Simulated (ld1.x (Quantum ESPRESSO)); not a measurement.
Logarithmic derivatives: Am, PAW

* Element: Am
* Generator: ld1.x (Quantum ESPRESSO) 7.5
* Type: PAW
* Functional: PBEsol
* Relativity: scalar-relativistic
* Frozen core: [Xe] 4f14 5d10 5f6
* Valence charge: 11
* Reference configuration: 6s2 6p6 6d0 7s0 7p0 (charge +3)
* Partial waves: 6s (bound): rcut 2.40, rcutus 2.75 bohr; 7s (bound, empty): rcut 2.40, rcutus 2.75 bohr; 6p (bound): rcut 2.35, rcutus 3.15 bohr; 7p (bound, empty): rcut 2.35, rcutus 3.15 bohr; 6d (bound, empty): rcut 2.55, rcutus 3.00 bohr; 6d channel at -1.35 Ry: rcut 2.55, rcutus 3.00 bohr
* Local potential: all-electron potential smoothed inside 2.70 bohr (lloc = -1)
* Core correction: a·sin(br)/r model core inside 1.50 bohr
* Augmentation charge: PSQ, inside the norm-conserving radii

The phase is arctan(r·u′/u) with u = r·R(r), unwrapped; energies in Ry, scanned from -8 to 5 Ry. A pole is an energy at which the radial function vanishes at the test radius. The pseudo phase is shifted by a multiple of π to meet the all-electron one at the reference energy, and phase errors are pseudo minus all-electron; the curves can meet again beyond the range given. Levels narrower than the energy grid can be missing from the lists of poles.

```tsv
channel	radius (bohr)	reference energy (Ry)	poles, all-electron	poles, pseudo	unbroken range about the reference energy with phases within 0.05 rad	phase error 1 Ry above the reference energy (rad)
s	3.41	-1.67	-5.70, -0.50	-5.70, -0.49	below 1.6	+0.001
p	3.41	-1.20	-3.53, 0.92	-3.53, 0.55, 4.34	below 0.6	-0.023
d	3.41	-1.68	-1.30, 3.08	-1.30, 2.41	below 0.2	-0.001
```

Phases in the s channel:

```tsv
E (Ry)	all-electron	pseudo
-8.00	1.449	1.449
-7.76	1.447	1.447
-7.52	1.444	1.444
-7.28	1.441	1.441
-7.04	1.437	1.437
-6.80	1.433	1.433
-6.56	1.429	1.429
-6.32	1.424	1.424
-6.08	1.417	1.417
-5.84	1.398	1.398
-5.60	-1.710	-1.710
-5.36	-1.728	-1.728
-5.12	-1.737	-1.737
-4.88	-1.746	-1.746
-4.64	-1.755	-1.755
-4.40	-1.765	-1.765
-4.16	-1.777	-1.777
-3.92	-1.792	-1.792
-3.68	-1.809	-1.809
-3.44	-1.831	-1.831
-3.20	-1.861	-1.861
-2.96	-1.901	-1.901
-2.72	-1.962	-1.962
-2.48	-2.063	-2.063
-2.24	-2.264	-2.263
-2.00	-2.758	-2.758
-1.76	-3.694	-3.694
-1.52	-4.250	-4.250
-1.28	-4.473	-4.473
-1.04	-4.585	-4.585
-0.80	-4.653	-4.653
-0.56	-4.702	-4.701
-0.32	-4.739	-4.739
-0.08	-4.772	-4.771
0.16	-4.803	-4.801
0.40	-4.834	-4.831
0.64	-4.868	-4.864
0.88	-4.909	-4.903
1.12	-4.963	-4.952
1.36	-5.041	-5.022
1.60	-5.171	-5.131
1.84	-5.426	-5.330
2.08	-6.013	-5.764
2.32	-6.845	-6.555
2.56	-7.294	-7.146
2.80	-7.493	-7.413
3.04	-7.598	-7.548
3.28	-7.663	-7.627
3.52	-7.708	-7.679
3.76	-7.740	-7.716
4.00	-7.766	-7.745
4.24	-7.787	-7.767
4.48	-7.804	-7.786
4.72	-7.819	-7.802
4.96	-7.832	-7.815
```

Cost: the calculation behind this took 1.4 s of wall time on one thread (processor not recorded).
